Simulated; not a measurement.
The numbers below are computed, except where a source is named.
V4+, 19 electrons, occupied as [Ar] 3d1.

Code: a radial shooting solver on a logarithmic mesh with Libxc functionals. Model: non-relativistic Kohn-Sham, LDA (Slater exchange, Perdew-Wang correlation), spin-unpolarised, spherical densities, point nucleus.

Energy parts (eV):
total: -25526.187
kinetic: 25493.917
electron-nucleus: -59518.414
Hartree: 9622.487
exchange-correlation: -1124.176

Orbitals (lengths in bohr, moments of r in powers of bohr; <r^-3> diverges for s and p1/2):
| orbital | occ. | eigenvalue (eV) | <r> | <r^-3> | <1/r> |
|---|---|---|---|---|---|
| 1s | 2 | -5368.224 | 0.06718 | - | 22.48 |
| 2s | 2 | -650.8839 | 0.3118 | - | 4.723 |
| 2p | 6 | -558.7911 | 0.2755 | 301.3 | 4.671 |
| 3s | 2 | -121.7865 | 0.9305 | - | 1.515 |
| 3p | 6 | -96.2359 | 0.9710 | 39.42 | 1.410 |
| 3d | 1 | -55.7184 | 1.073 | 3.786 | 1.172 |
| 4s | 0 | -38.5840 | 2.295 | - | 0.5910 |
| 4p | 0 | -31.8011 | 2.529 | 7.308 | 0.5352 |
| 4d | 0 | -21.8778 | 3.117 | 0.7167 | 0.4349 |
| 4f | 0 | -15.3133 | 3.730 | 0.05177 | 0.3099 |

The highest occupied level is 3d at -55.718 eV. The electron density at the nucleus is 8142 e/bohr^3.

Time and hardware: the run behind this took 0.07 s on one thread of Intel Xeon Platinum 8375C. The host was shared with other jobs.
